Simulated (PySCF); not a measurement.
Cartesian coordinates in Å; atom numbers follow the order of the lines, from 1:
```xyz
10

N    -1.7842   -1.7335   -0.8605
C    -0.9916   -1.1316   -0.2693
C     0.0157   -0.3602    0.4393
Se    1.8252   -1.0301    0.0466
C    -0.0802    1.1341    0.1635
F    -1.3137    1.5915    0.5273
H    -0.1072   -0.5391    1.5199
H     1.6642   -0.8946   -1.4100
H     0.0792    1.3361   -0.9089
H     0.6957    1.6566    0.7454
```

Geometry: PBE0-D3(BJ)/def2-SVP; GIAO absolute shieldings from PySCF 2.14, gas phase, non-relativistic, averaged over equivalent atoms.

At PBE0/pcSseg-0 (78 basis functions, of the order of 6 core-seconds):
| atoms | σ (ppm) |
| --- | --- |
| N1 | -55.8 |
| C2 | 59.7 |
| C5 | 103.3 |
| C3 | 166.1 |
| Se4 | 1696.9 |
| F6 | 397.9 |
| H10 | 28.19 |
| H9 | 28.20 |
| H7 | 29.67 |
| H8 | 30.24 |

**Question.** Predict the values at PBE0/cc-pVTZ on the same geometry.

**Answer.** 
```
atoms  σ at PBE0/cc-pVTZ  change
   N1              -37.6   +18.2
   C2               65.6    +5.9
   C5              101.5    -1.8
   C3              159.8    -6.3
  Se4             1754.7   +57.8
   F6              382.1   -15.8
  H10              26.92   -1.27
   H9              27.15   -1.05
   H7              28.28   -1.39
   H8              28.66   -1.58
```

The largest change is at Se4 (selenium bonded to C, H). Cost: 249 basis functions, of the order of 40 core-seconds. The order of the carbon signals is the same at both levels.

Relativistic effects, spin–orbit coupling among them, are left out; they matter for Se and for the light atoms bonded to it.
